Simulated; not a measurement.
All-electron atom: Os I in [Xe] 4f14 5d6 6s2 (the NIST ground configuration).

All-electron calculation, Dirac Kohn-Sham, SOGGA, spin-unpolarised, spherical densities, finite nucleus; open shells fill j = l - 1/2 first; Fermi nuclear charge, rms radius 5.4126 fm. Program: a radial shooting solver on a logarithmic mesh with Libxc functionals.

Energy parts (eV):
| part | energy |
|---|---|
| total | -470025.52 |
| kinetic | 533221.85 |
| electron-nucleus | -1177675.68 |
| Hartree | 183550.03 |
| exchange-correlation | -9121.71 |

Orbitals (lengths in bohr, moments of r in powers of bohr; r(90%) holds 90 % of the orbital's charge):
1s1/2: occ. 2; eigenvalue (eV) -73707.91; r(90%) 0.0324; <r^4> 5.132e-07; <r^2> 0.0004338
2s1/2: occ. 2; eigenvalue (eV) -12828.24; r(90%) 0.116; <r^4> 0.00007594; <r^2> 0.006589
2p1/2: occ. 2; eigenvalue (eV) -12286.12; r(90%) 0.102; <r^4> 0.00004547; <r^2> 0.004686
2p3/2: occ. 4; eigenvalue (eV) -10755.84; r(90%) 0.113; <r^4> 0.00006783; <r^2> 0.005881
3s1/2: occ. 2; eigenvalue (eV) -2984.470; r(90%) 0.285; <r^4> 0.002788; <r^2> 0.04293
3p1/2: occ. 2; eigenvalue (eV) -2741.110; r(90%) 0.276; <r^4> 0.002447; <r^2> 0.03928
3p3/2: occ. 4; eigenvalue (eV) -2407.436; r(90%) 0.297; <r^4> 0.003289; <r^2> 0.04580
3d3/2: occ. 4; eigenvalue (eV) -1998.243; r(90%) 0.270; <r^4> 0.002211; <r^2> 0.03534
3d5/2: occ. 6; eigenvalue (eV) -1925.938; r(90%) 0.276; <r^4> 0.002419; <r^2> 0.03712
4s1/2: occ. 2; eigenvalue (eV) -629.0641; r(90%) 0.620; <r^4> 0.06445; <r^2> 0.2108
4p1/2: occ. 2; eigenvalue (eV) -526.8295; r(90%) 0.634; <r^4> 0.06973; <r^2> 0.2164
4p3/2: occ. 4; eigenvalue (eV) -448.3737; r(90%) 0.682; <r^4> 0.09355; <r^2> 0.2507
4d3/2: occ. 4; eigenvalue (eV) -280.2673; r(90%) 0.723; <r^4> 0.1168; <r^2> 0.2698
4d5/2: occ. 6; eigenvalue (eV) -265.7336; r(90%) 0.739; <r^4> 0.1280; <r^2> 0.2825
4f5/2: occ. 6; eigenvalue (eV) -52.9253; r(90%) 0.903; <r^4> 0.3141; <r^2> 0.3769
4f7/2: occ. 8; eigenvalue (eV) -50.1200; r(90%) 0.917; <r^4> 0.3355; <r^2> 0.3886
5s1/2: occ. 2; eigenvalue (eV) -90.8659; r(90%) 1.44; <r^4> 1.906; <r^2> 1.140
5p1/2: occ. 2; eigenvalue (eV) -59.3223; r(90%) 1.60; <r^4> 2.872; <r^2> 1.372
5p3/2: occ. 4; eigenvalue (eV) -47.0793; r(90%) 1.75; <r^4> 4.142; <r^2> 1.639
5d3/2: occ. 4; eigenvalue (eV) -6.6485; r(90%) 2.83; <r^4> 30.09; <r^2> 3.822
5d5/2: occ. 2; eigenvalue (eV) -5.6106; r(90%) 2.98; <r^4> 37.69; <r^2> 4.225
6s1/2: occ. 2; eigenvalue (eV) -6.0257; r(90%) 4.45; <r^4> 170.5; <r^2> 10.18
6p1/2: occ. 0; eigenvalue (eV) -1.5573; r(90%) 6.68; <r^4> 882.4; <r^2> 21.49
6p3/2: occ. 0; eigenvalue (eV) -1.0037; r(90%) 7.76; <r^4> 1649; <r^2> 28.93

The highest occupied level is 5d5/2 at -5.611 eV. The electron density at the nucleus is 1.673e+06 e/bohr^3. Summed over all electrons, <r^2> = 66.44 bohr^2, which gives a Langevin (diamagnetic) susceptibility term of -52.6 x 10^-6 cm^3/mol. The density falls to 0.001 e/bohr^3 at r = 4.60 bohr.

Cost: the calculation behind this took 0.18 s of wall time on one thread of Intel Xeon Platinum 8375C. The host was shared with other jobs, which can slow a run.
